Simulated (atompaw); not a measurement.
## What one change does to a pseudopotential (Po (Z = 84), PAW (atompaw))

```json
{
 "Element": "Po",
 "Generator": "atompaw 4.2.0.5",
 "Type": "PAW",
 "Functional": "PBE",
 "Relativity": "scalar-relativistic",
 "Frozen core": "[Xe] 4f14 5d10",
 "Valence charge": "6",
 "Reference configuration": "6s1.75 6p4.25",
 "Partial waves": "6s (bound): rc 1.65 bohr; 6s channel at -0.15 Ry: rc 1.65 bohr; 6p (bound): rc 2.80 bohr; 6p channel at 0.05 Ry: rc 2.80 bohr",
 "Local potential": "bessel scheme, radius 2.05 bohr",
 "Core correction": "smooth core density matched at 1.40 bohr",
 "Augmentation charge": "besselshape compensation charge, radius 2.15 bohr; PAW radius 2.80 bohr; waves and projectors: custom polynom2 7 10 vanderbiltortho"
}
```

Change: wave 6s channel at -0.15 Ry: rc 1.65 bohr becomes 6s channel at -0.9 Ry: rc 1.65 bohr.

Cutoffs: the cutoffs (Ry, on a coarse ladder) from which the occupation-weighted sum of valence levels, in a spherical-Bessel basis at the reference potential, stays within 10 and 1 mRy of its value at 400 Ry; they do not see the model core or the augmentation charge, which bear on the density cutoff.

Question: What does the change do?

Answer: The potential gets neither clearly harder nor softer (18 Ry and 30 Ry → 18 Ry and 30 Ry); the s channel binds one level more than in the base; neither file shows a bound ghost.

| quantity | base | changed |
| --- | --- | --- |
| cutoff, loose | 18 Ry | 18 Ry |
| cutoff, tight | 30 Ry | 30 Ry |
| loose cutoff by channel (10 mRy a level) | s 18 Ry, p 8 Ry | s 15 Ry, p 8 Ry |
| bound ghosts | none | none |
| s: phases at 2.80 bohr within 0.05 rad from the reference energy up to (Ry; the scan ends near 5) | 0.9 | -0.1 |
| p: phases at 2.80 bohr within 0.05 rad from the reference energy up to (Ry; the scan ends near 5) | 3.3 | 3.3 |
| lowest overlap eigenvalue by channel | s 0.18, p 0.89 | s 0.19, p 0.89 |

 The cutoffs see the waves, projectors and local potential, not the compensation charge or the core.

Run times: two timed runs behind this took 8.7 s of wall time each, on one thread (processor not recorded).
